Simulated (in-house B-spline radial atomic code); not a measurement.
Ionisation energies along the 75-electron series, configuration [Xe] 4f14 5d7, as differences of self-consistent energies. Dirac energy differences include first-order Breit, QED and recoil terms. NIST's values go from ground level to ground level; the uncertainty of those that are theory runs from under 0.1 % in few-electron ions to several per cent in heavy many-electron ones. Computed with a radial B-spline atomic code at the basis-set limit: Dirac-Hartree-Fock, average of the configuration, finite nuclei.

```tsv
ion	configuration after	ionisation energy (eV)	IE/(q+1)² (eV)	Breit and QED recoil part (eV)	tabulated value (eV)	computed minus tabulated (eV)
Ir2+	[Xe] 4f14 5d6	28.83	3.203	0.011861	28	0.83
Pt3+	[Xe] 4f14 5d6	44.08	2.7549	0.010826	43	1.08
Au4+	[Xe] 4f14 5d6	61.05	2.4421	0.0080124	60	1.05
Hg5+	[Xe] 4f14 5d6	79.61	2.2113	0.0036576	76.6	3.01
Tl6+	[Xe] 4f14 5d6	99.64	2.0336	-0.0021058	97.9	1.74
Pb7+	[Xe] 4f14 5d6	121.10	1.8922	-0.0092045	120	1.10
Bi8+	[Xe] 4f14 5d6	143.92	1.7768	-0.017607	143	0.92
Po9+	[Xe] 4f14 5d6	168.08	1.6808	-0.027306	166	2.08
```

Where a p, d or f electron is removed, the computed value is a mean over both j, so part of the spin-orbit splitting enters the gap to the tabulated one, beside averaging over terms, missing correlation and the tabulated value's own uncertainty.

Time and hardware: 16 timed runs behind this took 1.2 to 1.8 s of wall time each (median 1.6 s), on one thread (processor not recorded).
